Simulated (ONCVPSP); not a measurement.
radium (Ra): one change to an ONCV potential, before and after

Ra (Z = 88), optimised norm-conserving Vanderbilt (ONCV), made with ONCVPSP 4.0.1 (LDA (Perdew-Zunger), scalar-relativistic). Core [Xe] 4f14 5d10, reference 6s2 6p6 7s1.75 7p0.25. Waves: 6s+7s: rc 3.20 bohr, ncon 3, nbas 7, qcut 4.2 1/bohr, 2 projectors; 6p+7p: rc 3.55 bohr, ncon 5, nbas 8, qcut 3.5 1/bohr, 2 projectors; d scattering state at 0.04 Ha: rc 2.90 bohr, ncon 5, nbas 9, qcut 3.6 1/bohr, 2 projectors, debl 3.6 Ha. Local part: polynomial inside 2.75 bohr (lpopt 5, dvloc0 0 Ha). Core correction: Teter function, fcfact 5.25, rcfact 1.3.

In the d channel the program set the typed energies aside and used 0.050, 3.650 Ha.

Change: p: qcut 2.5.

Cutoffs: the cutoffs (Ha) at which the residual kinetic energy of the hardest occupied pseudo-wave falls to 1 and 0.1 mHa per electron; they do not see the model core or the augmentation charge, which bear on the density cutoff. Errors are all-electron minus pseudo energies relative to the spin-unpolarised reference configuration.

Problem. Predict the effect on cutoff, ghosts and configuration errors.

Solution. The potential gets harder (4.2 Ha and 6.1 Ha → 4.2 Ha and 11 Ha); the errors of the 4 common tests hardly move; neither file shows a bound ghost.

```tsv
quantity	base	changed
cutoff, loose	4.2 Ha	4.2 Ha
cutoff, tight	6.1 Ha	11 Ha
loose cutoff by channel	s 4.2 Ha, p 3.5 Ha	s 4.2 Ha, p 4.0 Ha
bound ghosts	none	none
GHOST(+) flags under 300 eV	s at 117.0 eV	s at 117.0 eV
error for 6s2 6p6 7s2 7p0, meV [ΔE -0.60 eV]	-0.1	0.0
error for 6s2 6p6 7s1 7p0, meV [ΔE 5.05 eV]	-1.4	-1.4
error for 6s2 6p6 7s0 7p0, meV [ΔE 15.41 eV]	-6.4	-7.0
error for 6s2 6p6 7s0 7p1, meV [ΔE 8.24 eV]	-3.6	-4.1
s: phases at 3.25 bohr within 0.05 rad from the reference energy up to (Ha; the scan ends near 5)	1.9	1.9
p: phases at 3.60 bohr within 0.05 rad from the reference energy up to (Ha; the scan ends near 5)	2.2	2.1
d: phases at 2.95 bohr within 0.05 rad from the reference energy up to (Ha; the scan ends near 5)	1.8	1.8
rms error of d²Exc/dni dnj with the model core, mHa	0.50	0.53
```

Base: The cutoffs count occupied waves only; projector 2 of the d channel, the hardest unoccupied one, needs 20 Ha at the loose tolerance. Changed file: The cutoffs count occupied waves only; projector 2 of the d channel, the hardest unoccupied one, needs 20 Ha at the loose tolerance.

Run times: two timed runs behind this took 6.3 s of wall time each, on one thread (processor not recorded).
